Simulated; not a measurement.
def2 core potentials replace the inner electrons of Sn.

Species: C₁₂H₂₃N₃Sn, SMILES `C[N](C)[Sn]([c]1ccccc1)([N](C)C)[N](C)C` with one electron added (charge -1, multiplicity 2).

**Question.** Give a relaxed geometry from the program with PBE0-D3(BJ)/def2-SVP.

**Answer.** This is not unique; one that fits is the end point of this relaxation, one of several conformers (outside a Z-matrix the atoms follow the SMILES, hydrogens last).
Cartesian coordinates (Å) in one orientation:
```xyz
39

C     -1.089    -0.585    -3.136
N     -1.271     0.430    -2.144
C     -2.567     1.029    -2.269
Sn    -0.835    -0.309    -0.061
C      1.360    -0.449    -0.312
C      2.181    -0.907     0.729
C      3.573    -0.901     0.616
C      4.180    -0.424    -0.546
C      3.383     0.061    -1.583
C      1.991     0.051    -1.461
N     -0.816     1.640     0.783
C     -0.415     2.716    -0.074
C     -0.216     1.781     2.077
N     -0.919    -1.337     1.941
C     -0.666    -2.743     1.849
C     -2.139    -1.090     2.649
H     -0.120    -1.097    -3.007
H     -1.094    -0.153    -4.164
H     -1.877    -1.379    -3.140
H     -2.674     1.574    -3.235
H     -3.415     0.301    -2.237
H     -2.740     1.759    -1.461
H      1.714    -1.253     1.658
H      4.191    -1.264     1.445
H      5.271    -0.419    -0.638
H      3.849     0.458    -2.491
H      1.374     0.463    -2.266
H     -0.832     3.694     0.265
H     -0.740     2.543    -1.110
H      0.694     2.854    -0.112
H     -0.388     0.888     2.695
H     -0.613     2.667     2.624
H      0.893     1.922     2.030
H     -0.494    -3.191     2.855
H      0.237    -2.945     1.248
H     -1.497    -3.336     1.392
H     -2.069    -1.421     3.711
H     -3.031    -1.616     2.227
H     -2.376    -0.013     2.657
```
